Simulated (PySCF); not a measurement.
The isolated species Cu(NH3)(CF3) (`[NH3]->[Cu][C](F)(F)F`) is ionised with Mg Kα (hν = 1253.6 eV). Calculated photoelectron kinetic energies of its computed core levels, recoil neglected:

```json
{"line": "1", "kinetic energy (eV)": "958.30"}
{"line": "2", "kinetic energy (eV)": "845.48"}
{"line": "3", "kinetic energy (eV)": "561.79"}
{"line": "4", "kinetic energy (eV)": "315.26"}
{"line": "5", "kinetic energy (eV)": "294.60"}
```

Method used: delta-SCF UKS SCAN, pcX-2 on the ionised atom (unc-x2c-TZVPall on a metal), pcseg-1 elsewhere, spin-free X2C (PySCF).

Task: Convert to binding energies and name the level and atom behind each line. Bonds: Cu1–N2, Cu1–C6, C6–F7, C6–F8, C6–F9. Hydrogens: H3, H4, H5 on N2.

Result: Against the vacuum level, binding energy = hν − kinetic energy.

| line | binding energy (eV) | level | atoms | environment |
| --- | --- | --- | --- | --- |
| 1 | 295.30 | C 1s | C6 | carbon bonded to Cu and 3 F |
| 2 | 408.12 | N 1s | N2 | nitrogen bonded to Cu and 3 H |
| 3 | 691.81 | F 1s | F7/F8/F9 | fluorine bonded to C |
| 4 | 938.34 | Cu 2p3/2 | Cu1 | copper bonded to C and N |
| 5 | 959.00 | Cu 2p1/2 | Cu1 | copper bonded to C and N |

Task: Where does line 4 move with hν = 1000.0 eV?

Result: To 1000.0 − 938.34 = 61.66 eV; every photoline shifts by the change in photon energy, -253.6 eV.

Task: Which effective nuclear charge Zeff reproduces each element's mean 1s value in the hydrogen-like formula E = 13.606 eV × Zeff²?

Result: C (Z = 6): mean 295.3 eV, Zeff = 4.66, Z − Zeff = 1.34; N (Z = 7): mean 408.1 eV, Zeff = 5.48, Z − Zeff = 1.52; F (Z = 9): mean 691.8 eV, Zeff = 7.13, Z − Zeff = 1.87. Means run over the listed sites, weighted by atom count.

Other core shells, valence and Auger electrons aren't listed. Atoms equivalent by their bonding share one computed value, that of the first of them. For 2p shells one spin-free hole was relaxed; a mean-field spin–orbit operator and the ground-state splitting of the three 2p orbitals were then diagonalised within the shell. The shell's mean is (2 × 2p3/2 + 2p1/2)/3, and the degeneracies 2j + 1 give areas of 2:1. 2p1/2 minus 2p3/2 (ligand field included): Cu 20.65 eV. Satellites of the metal's 2p lines aren't described. Isolated species at its PBE0-D3(BJ)/def2-SVP geometry, gas phase. Metal 2p energies of this one-determinant scheme are less reliable than its 1s energies.

Run time: the PySCF run behind this (9 atoms in its input) took 73 s (wall time) on one thread of Intel Xeon at 2.5 GHz, with a peak memory of 0.63 GiB. The host was shared with other jobs.
